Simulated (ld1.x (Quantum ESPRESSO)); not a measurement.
**iodine (I): excitation energies, all-electron against PAW**

I, PAW, made with ld1.x (Quantum ESPRESSO) 7.5 (LDA (PZ), fully relativistic). Core [Kr], reference 4d10 5s2 5p5. Waves: 5s (bound): rcut 1.60, rcutus 1.70 bohr; 5s channel at -0.5 Ry: rcut 1.60, rcutus 1.70 bohr; 5p (bound): rcut 1.45, rcutus 1.90 bohr; 5p channel at 0.25 Ry: rcut 1.45, rcutus 1.90 bohr; 4d (bound): rcut 1.05, rcutus 1.20 bohr; 4d channel at -3.05 Ry: rcut 1.05, rcutus 1.20 bohr. Local part: all-electron potential smoothed inside 1.60 bohr (lloc = -2). Core correction: Bessel-smoothed model core inside 0.85 bohr. Augmentation charge: BESSEL, radius 0.85 bohr.

Open shells are filled in proportion to 2j + 1 (rel_dist='average').

Energies are relative to the spin-unpolarised reference configuration 4d10 5s2 5p5; without spin polarisation the order of configurations can differ from experiment.

| valence configuration | charge | ΔE all-electron (eV) | error AE − PS (meV) |
| --- | --- | --- | --- |
| 4d10 5s2 5p4 | +1 | 11.333 | -0.2 |
| 4d10 5s2 5p3 | +2 | 31.427 | -1.1 |
| 4d10 5s2 5p2 | +3 | 61.077 | -4.8 |
| 4d10 5s2 5p4.5 | +0.5 | 4.628 | -0.1 |
| 4d10 5s1 5p6 | 0 | 10.464 | -0.4 |
| 4d9 5s2 5p6 | 0 | 45.694 | -103 |
| 4d10 5s1 5p5 | +1 | 22.353 | -0.9 |

Levels in the configuration 4d9 5s2 5p6:

```json
{"level": "4d j=3/2", "all-electron (eV)": "-57.797", "pseudo (eV)": "-58.005"}
{"level": "4d j=5/2", "all-electron (eV)": "-56.002", "pseudo (eV)": "-56.206"}
{"level": "5s j=1/2", "all-electron (eV)": "-19.438", "pseudo (eV)": "-19.456"}
{"level": "5p j=1/2", "all-electron (eV)": "-9.113", "pseudo (eV)": "-9.124"}
{"level": "5p j=3/2", "all-electron (eV)": "-7.927", "pseudo (eV)": "-7.933"}
```

The ghost test of this file was not conclusive.

The run behind this needed 2.8 s of wall time on one thread (processor not recorded).
